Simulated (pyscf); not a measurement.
# Hydrogen shift: O=Hf(OH)–SH → HO–Hf(OH)=S

Gas phase, singlet surface, charge 0. Bonds broken: S4–H5. Bonds formed: O3–H5. Structures and frequencies: ωB97X-D3(BJ)/def2-SVP in PySCF. MP2 and CC: frozen core, UHF for open shells. ΔMP2 is the change of the MP2 total energy from the triple- to the quadruple-zeta basis.

Transition state (Å):

```xyz
6

O     -0.0458     0.5990     0.6976
Hf    -1.8582    -0.0300     0.3923
O     -2.0841    -1.6259    -0.4797
S     -3.2134     0.9182    -1.2204
H     -2.8215    -0.7154    -1.1701
H      0.8921     0.7268     0.5519
```

One imaginary mode, 1592i cm⁻¹; descent along it reached the two sides named.

```tsv
bond	change	reactant side (Å)	saddle	product side
S4–H5	breaks	1.348	1.681	4.0
O3–H5	forms	3.2	1.360	0.960
```

Electronic energies relative to a separately optimised reactant minimum (eV); the reactant conformer reached from the saddle lies slightly lower at ωB97X-D3(BJ)/def2-TZVP:

```
level                             barrier  reaction energy  reverse barrier
--------------------------------  -------  ---------------  ---------------
ωB97X-D3(BJ)/def2-TZVP               1.18            -0.41             1.59
PBE/def2-TZVP                        0.85            -0.32             1.17
r²SCAN/def2-TZVP                     0.92            -0.42             1.33
B3LYP-D3(BJ)/def2-TZVP               1.09            -0.42             1.51
PBE0-D3(BJ)/def2-TZVP                0.96            -0.46             1.42
M06-2X/def2-TZVP                     1.09            -0.55             1.63
ωB97M-D3(BJ)/def2-TZVP               1.16            -0.43             1.59
HF/def2-TZVP                         1.60            -0.78             2.37
MP2/def2-QZVPP                       1.00            -0.30             1.30
CCSD/def2-TZVPP                      1.20            -0.48             1.68
CCSD(T)/def2-TZVPP                   1.09            -0.42             1.51
CCSD(T)/def2-TZVPP + ΔMP2(QZVPP)     1.05            -0.45             1.50
```

With CCSD(T)/def2-TZVPP + ΔMP2(QZVPP) energies and thermal terms (ideal gas, 1 atm, RRHO with modes under 100 cm⁻¹ raised to 100, one conformer, R ln 2 for chiral ones without a mode under 150 cm⁻¹), in eV:

| T (K) | ΔH‡ | ΔG‡ | ΔH | ΔG |
|---|---|---|---|---|
| 298 | 0.98 | 1.02 | -0.38 | -0.38 |
| 600 | 0.95 | 1.07 | -0.38 | -0.38 |
| 900 | 0.93 | 1.14 | -0.38 | -0.38 |
| 1200 | 0.91 | 1.21 | -0.38 | -0.38 |

At the saddle there is also a short H–Hf contact that neither side keeps: the hydrogen passes close to the metal on its way from S to O. This is the saddle that the search found; another between the same sides may lie lower. The CCSD(T) − MP2 part came from the unnamed code, without density fitting, on the same reference. The frozen core leaves the outer d or s,p core shells of the metals and heavy elements correlated in the MP2 and CC values, and def2-TZVPP describes them poorly, which can shift differences by a few kcal/mol. Elements past Kr carry the def2 core potentials, without spin-orbit coupling.
